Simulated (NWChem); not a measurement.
System: C$_{2}$H$_{6}$O$_{2}$Si; SMILES O[C@H]1CO[SiH2]1

Input file for NWChem:

```
start job
memory heap 200 mb stack 900 mb global 1100 mb
geometry units angstroms noautoz
  O      0.267217    -1.941809     0.333962
  C      0.025205    -0.808147    -0.495339
  C     -1.296043    -0.109773    -0.066898
  O     -0.840302     1.230139     0.286677
  Si     0.783084     0.884896    -0.011867
  H      1.157989    -2.271106     0.140078
  H      0.019388    -1.084327    -1.559278
  H     -2.044678    -0.041795    -0.863917
  H     -1.728533    -0.612492     0.804729
  H      1.399438     1.750932    -1.058845
  H      1.672918     0.888681     1.183592
end
basis spherical
  * library def2-tzvp
end
dft
  xc xcamb88 1.00 lyp 0.81 vwn_5 0.19 hfexch 1.00
  cam 0.33 cam_alpha 0.19 cam_beta 0.46
  iterations 150
  semidirect filesize 400000000
  mulliken
end
task dft energy
```

The geometry was optimised at B3LYP/6-31G* (spherical d).

Q: Predict the main results of this run. (CAM-B3LYP/def2-TZVP.) Quantities: energy (Ha); highest occupied level (eV); orbital gap (eV); dipole (D).

A: The energy (Ha) is -519.77 and the highest occupied level (eV) comes out as -8.76. The orbital gap (eV) is 9.24 and the dipole (D) is 2.48.
